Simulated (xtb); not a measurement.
xtb input (GFN1-xTB):

```bash
xtb mol.xyz --gfn 1 --sp --chrg -1 --uhf 0
```
mol.xyz:
```
5

O     -0.35430591     1.36020506     0.13305980
S     -0.23161050    -0.04337790    -0.35678804
O     -0.87606018    -1.00492282     0.56807944
O      1.48814623    -0.30474803    -0.07230899
H      1.64352704     0.28977270     0.67796676
```

End of the output:

```
         :::::::::::::::::::::::::::::::::::::::::::::::::::::
         ::                     SUMMARY                     ::
         :::::::::::::::::::::::::::::::::::::::::::::::::::::
         :: total energy             -18.535570554461 Eh    ::
         :: gradient norm              0.025146476393 Eh/a0 ::
         :: HOMO-LUMO gap              6.006941363437 eV    ::
         ::.................................................::
         :: SCC energy               -18.590725160912 Eh    ::
         :: -> electrostatic           0.263290820955 Eh    ::
         :: repulsion energy           0.056297999491 Eh    ::
         :: dispersion energy         -0.001143393041 Eh    ::
         :: halogen bond corr.         0.000000000000 Eh    ::
         :: add. restraining           0.000000000000 Eh    ::
         :: total charge              -1.000000000000 e     ::
         :::::::::::::::::::::::::::::::::::::::::::::::::::::

           -------------------------------------------------
          |                Property Printout                |
           -------------------------------------------------

    * Orbital Energies and Occupations

         #    Occupation            Energy/Eh            Energy/eV
      -------------------------------------------------------------
         1        2.0000           -0.7329663             -19.9450
         2        2.0000           -0.5422407             -14.7551
         3        2.0000           -0.5334430             -14.5157
         4        2.0000           -0.4764545             -12.9650
         5        2.0000           -0.3886332             -10.5752
         6        2.0000           -0.3658755              -9.9560
         7        2.0000           -0.3471473              -9.4464
         8        2.0000           -0.3311182              -9.0102
         9        2.0000           -0.2896091              -7.8807
        10        2.0000           -0.2668098              -7.2603
        11        2.0000           -0.2609771              -7.1015
        12        2.0000           -0.2507171              -6.8224
        13        2.0000           -0.2143552              -5.8329 (HOMO)
        14                          0.0063958               0.1740 (LUMO)
        15                          0.0633963               1.7251
        16                          0.1060692               2.8863
Note: The following floating-point exceptions are signalling: IEEE_DENORMAL
normal termination of xtb
        17                          0.1441816               3.9234
        18                          0.2284155               6.2155
        19                          0.2515769               6.8458
        20                          0.2802411               7.6257
        21                          0.5824579              15.8495
        22                          0.7699800              20.9522
        23                          1.1940058              32.4906
      -------------------------------------------------------------
                  HL-Gap            0.2207510 Eh            6.0069 eV
             Fermi-level           -0.1039797 Eh           -2.8294 eV

  Mulliken/CM5 charges         n(s)   n(p)   n(d)
     1O    -0.58614 -0.62952   1.750  4.836  0.000
     2S     0.46323  0.55061   1.835  2.921  0.781
     3O    -0.56523 -0.60556   1.746  4.819  0.000
     4O    -0.62166 -0.80407   1.744  4.877  0.000
     5H     0.30979  0.48855   0.690  0.000  0.000

Wiberg/Mayer (AO) data.
largest (>0.10) Wiberg bond orders for each atom

 ---------------------------------------------------------------------------
     #   Z sym  total        # sym  WBO       # sym  WBO       # sym  WBO
 ---------------------------------------------------------------------------
     1   8 O    1.907 --     2 S    1.693     3 O    0.121
     2  16 S    4.309 --     3 O    1.734     1 O    1.693     4 O    0.873
     3   8 O    1.936 --     2 S    1.734     1 O    0.121
     4   8 O    1.917 --     5 H    0.896     2 S    0.873
     5   1 H    0.934 --     4 O    0.896
 ---------------------------------------------------------------------------

Topologies differ in total number of bonds
Writing topology from bond orders to xtbtopo.mol

 dipole moment from electron density (au)
     X       Y       Z
   0.4539   0.1950  -0.4330  total (Debye):    1.670

           -------------------------------------------------
          | TOTAL ENERGY              -18.535570554461 Eh   |
          | GRADIENT NORM               0.025146476393 Eh/α |
          | HOMO-LUMO GAP               6.006941363437 eV   |
           -------------------------------------------------

------------------------------------------------------------------------
------------------------------------------------------------------------
 total:
 SCF:
```
